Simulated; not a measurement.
All-electron atom: Kr3+ in [Ar] 3d10 4s1 4p3 4f1 (not the ground configuration). All-electron calculation, non-relativistic Kohn-Sham, PBEsol, spin-polarised, spherical densities, point nucleus; open shells are filled with parallel spins first. Program: a radial shooting solver on a logarithmic mesh with Libxc functionals.

Local quantities along the radius. ELF = 1/(1 + alpha^2) is the electron localisation function; alpha = (tau - tau_W)/tau_unif compares the Pauli kinetic energy density with that of the uniform gas (summed over spins).

| r (bohr) | ELF | alpha |
|---|---|---|
| 0.00186 | 1.000 | 0.01763 |
| 0.002481 | 1.000 | 0.01872 |
| 0.003309 | 1.000 | 0.02028 |
| 0.004413 | 0.999 | 0.02258 |
| 0.005886 | 0.999 | 0.02606 |
| 0.007851 | 0.999 | 0.03158 |
| 0.01047 | 0.998 | 0.04082 |
| 0.01408 | 0.997 | 0.05814 |
| 0.01878 | 0.992 | 0.09195 |
| 0.02504 | 0.973 | 0.1674 |
| 0.0334 | 0.889 | 0.3542 |
| 0.04455 | 0.605 | 0.8088 |
| 0.05942 | 0.320 | 1.458 |
| 0.07925 | 0.367 | 1.315 |
| 0.1057 | 0.651 | 0.7324 |
| 0.141 | 0.781 | 0.5291 |
| 0.188 | 0.619 | 0.7844 |
| 0.2508 | 0.275 | 1.624 |
| 0.3345 | 0.434 | 1.143 |
| 0.4461 | 0.743 | 0.5882 |
| 0.595 | 0.754 | 0.5709 |
| 0.7936 | 0.458 | 1.088 |
| 1.059 | 0.250 | 1.734 |
| 1.423 | 0.705 | 0.6462 |
| 1.898 | 0.681 | 0.6852 |
| 2.532 | 0.113 | 2.802 |
| 3.377 | 0.020 | 7.047 |
| 4.504 | 0.017 | 7.716 |
| 6.007 | 0.006 | 13.22 |
| 8.012 | 0.001 | 43.38 |
| 10.69 | 0.000 | 347.8 |

On this mesh the ELF has minima near r = 0.069, 0.25, 1.1 bohr, which separate the shells, and maxima near 0.14 (0.78), 0.52 (0.78), 1.6 (0.78).

The run behind this needed 0.18 s of wall time on one thread (processor not recorded).
